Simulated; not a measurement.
Initial-state core-level shifts of the dubnium ion Db3+ when its valence configuration changes from [Rn] 5f14 6d2. All-electron calculation, scalar-relativistic Kohn-Sham, PBE, spin-polarised, spherical densities, point nucleus; open shells are filled with parallel spins first (spin-orbit coupling, left out, can overturn this in heavy ions). Program: a radial shooting solver on a logarithmic mesh with Libxc functionals. Shifts are changes of the shell-averaged eigenvalues in eV (positive: less bound).

valence                2p       3p       4f       5d
5f14 6d1.5 7p0.5   -1.999   -1.978   -1.972   -1.978
5f14 7p2           -8.045   -7.948   -7.918   -7.935
5f13 6d3           -7.318   -7.839   -7.746   -6.814
5f13 6d2 7s1       -9.587  -10.064   -9.952   -9.026
5f14 6d1 7p1       -4.013   -3.969   -3.956   -3.966
5f13 6d2 7p1      -11.438  -11.917  -11.807  -10.870
5f12 6d2 7p2      -23.279  -24.282  -24.018  -21.945
5f14 7s2           -4.402   -4.314   -4.280   -4.306
5f14 6d1 7s1       -2.141   -2.100   -2.085   -2.102

Run times: 10 timed runs behind this took 0.54 to 0.59 s of wall time each (median 0.57 s), on one thread (processor not recorded).
